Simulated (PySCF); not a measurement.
Geometry (Å), atoms numbered from 1 in this order:
```xyz
20

C    -2.3503   -0.8974    0.2339
C    -0.9764   -0.8798   -0.4240
C    -0.0693    0.2426    0.0906
C    -0.5859    1.6268   -0.2913
N     1.2401    0.0699   -0.5075
C     2.1599   -0.8528    0.1013
C     2.3824    0.6067    0.1812
H    -2.9079   -1.7731   -0.0904
H    -2.2565   -0.9355    1.3176
H    -2.9236   -0.0132   -0.0320
H    -0.4760   -1.8329   -0.2364
H    -1.0805   -0.7714   -1.5046
H    -0.0124    0.1740    1.1954
H     0.1355    2.3860    0.0025
H    -0.7247    1.6834   -1.3675
H    -1.5289    1.8356    0.2051
H     2.7446   -1.4501   -0.5846
H     1.8608   -1.3697    1.0089
H     2.2348    1.0877    1.1441
H     3.1293    1.0736   -0.4454
```

Geometry: GFN2-xTB; GIAO shifts from PySCF, gas phase, non-relativistic, averaged over equivalent atoms.

At PBE0/pcSseg-1 (184 basis functions, 33 s wall time on 1 thread of an Arm Neoverse V1, shared host):
| atoms | δ (ppm) |
| --- | --- |
| C3 | 70.4 |
| C2 | 33.9 |
| C6/C7 | 26.7 |
| C4 | 21.4 |
| C1 | 13.1 |
| N5 | 48.6 |
| H11 | 1.67 |
| H12 | 1.42 |
| H18/H20 | 1.28 |
| H17/H19 | 1.27 |
| H14/H15/H16 | 1.14 |
| H8/H9/H10 | 0.91 |
| H13 | 0.72 |

References, each an isolated molecule treated in the same way: ¹³C (σ = 186.93 ppm), ¹H (σ = 31.72 ppm) against TMS; NH3 for ¹⁵N (σ = 267.73 ppm).

**Question.** Predict the values at OLYP/def2-SVPD on the same geometry.

**Answer.** 
| atoms | δ at OLYP/def2-SVPD | change |
| --- | --- | --- |
| C3 | 67.2 | -3.2 |
| C2 | 32.4 | -1.5 |
| C6/C7 | 24.4 | -2.3 |
| C4 | 17.8 | -3.6 |
| C1 | 11.8 | -1.3 |
| N5 | 44.1 | -4.5 |
| H11 | 1.83 | +0.16 |
| H12 | 1.46 | +0.04 |
| H18/H20 | 1.39 | +0.11 |
| H17/H19 | 1.36 | +0.09 |
| H14/H15/H16 | 1.13 | -0.01 |
| H8/H9/H10 | 0.98 | +0.07 |
| H13 | 1.20 | +0.48 |

Chemical shifts δ = σref − σ; TMS for ¹³C (σref 190.41), ¹H (σref 31.94); ¹⁵N (σref 266.95) against NH3, all at this level.

The largest change is at N5 (amine nitrogen). Cost: 244 basis functions, 63 s wall time on 1 thread of an Arm Neoverse V1, shared host. The order of the carbon signals is the same at both levels.

Experimental scales use liquid or dissolved standards, which lie at an offset from isolated NH3 (liquid NH3: subtract about 20 ppm).
